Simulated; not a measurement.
All-electron atom: neutral moscovium in [Rn] 5f14 6d10 7s2 7p3 (a chosen configuration; the ground configuration is not known). Calculated with a radial shooting solver on a logarithmic mesh with Libxc functionals: Dirac Kohn-Sham, BLYP, spin-unpolarised, spherical densities, point nucleus; open shells are shared between the two j in proportion to 2j + 1.

Normalised radial functions P(r) = r R(r) (large component), r in bohr:

| r | 6p3/2 | 7p1/2 |
|---|---|---|
| 0.001159 | 0.0048 | 0.0222 |
| 0.001609 | 0.0084 | 0.0275 |
| 0.002216 | 0.0145 | 0.0342 |
| 0.003076 | 0.0249 | 0.0430 |
| 0.00427 | 0.0420 | 0.0539 |
| 0.00588 | 0.0680 | 0.0666 |
| 0.008162 | 0.1069 | 0.0805 |
| 0.01133 | 0.1580 | 0.0915 |
| 0.0156 | 0.2117 | 0.0927 |
| 0.02166 | 0.2465 | 0.0732 |
| 0.03007 | 0.2170 | 0.0221 |
| 0.04141 | 0.0823 | -0.0539 |
| 0.05749 | -0.1506 | -0.1197 |
| 0.0798 | -0.3260 | -0.1003 |
| 0.1099 | -0.2048 | 0.0329 |
| 0.1526 | 0.2264 | 0.1662 |
| 0.2118 | 0.4425 | 0.0800 |
| 0.2916 | -0.0275 | -0.1720 |
| 0.4049 | -0.6198 | -0.1903 |
| 0.562 | -0.2519 | 0.1643 |
| 0.774 | 0.7275 | 0.3533 |
| 1.074 | 1.1399 | 0.0145 |
| 1.492 | 0.7482 | -0.5097 |
| 2.054 | 0.2693 | -0.7271 |
| 2.851 | 0.0496 | -0.5885 |
| 3.958 | 0.0042 | -0.3155 |
| 5.451 | 0.0001 | -0.1143 |
| 7.567 | 0.0000 | -0.0241 |
| 10.5 | 0.0000 | -0.0025 |

6p3/2: eigenvalue -73.694 eV, 4 radial nodes at r = 0.0469, 0.130, 0.288, 0.612 bohr, <r> = 1.14 bohr, 90 % of the charge inside 1.62 bohr. 7p1/2: eigenvalue -8.426 eV, 5 radial nodes at r = 0.0333, 0.103, 0.235, 0.492, 1.08 bohr, <r> = 2.51 bohr, 90 % of the charge inside 3.73 bohr.

Timing: the calculation behind this took 0.27 s on one thread (processor not recorded).
